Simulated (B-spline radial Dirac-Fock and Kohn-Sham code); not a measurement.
## Compton profile of Pu¹⁴⁺

System: Pu¹⁴⁺, configuration [Xe] 4f14 5d10 6s2.

Method: the impulse approximation on configuration-average Dirac-Fock orbitals. Computed with a radial finite-basis atomic code. pz is in atomic units of momentum; subshell profiles are per electron, for a selection of subshells; open shells are spread over both j values by their weights.

| pz | J total | J 2p3/2 | J 4p3/2 | J 4f7/2 | J 6s1/2 |
| --- | --- | --- | --- | --- | --- |
| 0.87 | 5.571 | 0.0149 | 0.0770 | 0.0458 | 0.199 |
| 1.2 | 5.290 | 0.0149 | 0.0768 | 0.0458 | 0.114 |
| 1.8 | 4.846 | 0.0149 | 0.0758 | 0.0458 | 0.0561 |
| 2.6 | 4.166 | 0.0149 | 0.0722 | 0.0457 | 0.0504 |
| 3.7 | 3.132 | 0.0148 | 0.0620 | 0.0454 | 0.0186 |
| 5.3 | 2.288 | 0.0148 | 0.0401 | 0.0432 | 0.00770 |
| 7.6 | 1.648 | 0.0147 | 0.0147 | 0.0348 | 0.00344 |
| 11 | 0.9560 | 0.0144 | 0.00577 | 0.0189 | 0.000940 |
| 16 | 0.4918 | 0.0133 | 0.00444 | 0.00570 | 0.000424 |
| 22 | 0.2614 | 0.0111 | 0.00122 | 0.00121 | 9.25e-05 |
| 32 | 0.1108 | 0.00682 | 0.000386 | 0.000105 | 6.34e-05 |
| 46 | 0.04297 | 0.00278 | 0.000268 | 5.57e-06 | 9.59e-06 |
| 66 | 0.01586 | 0.000699 | 7.40e-05 | < 1e-6 | 2.69e-06 |
| 94 | 0.005917 | 0.000120 | 1.21e-05 | < 1e-6 | 2.10e-06 |

Task: What is the peak value J(0), and which subshell contributes most to it?

Result: J(0) = 6.086. The 6s1/2 subshell gives the largest part, 13 %.

Mean momentum ⟨p⟩ by subshell (a.u.): 1s1/2 116, 2s1/2 41.2, 2p1/2 53.4, 2p3/2 42.4, 3s1/2 20.4, 3p1/2 24.2, 3p3/2 20.9, 3d3/2 25.1, 3d5/2 24.2, 4s1/2 10.9, 4p1/2 12.3, 4p3/2 10.9, 4d3/2 12.3, 4d5/2 11.9, 4f5/2 13.1, 4f7/2 12.9, 5s1/2 5.58, 5p1/2 6.01, 5p3/2 5.42, 5d3/2 5.67, 5d5/2 5.50, 6s1/2 3.11.
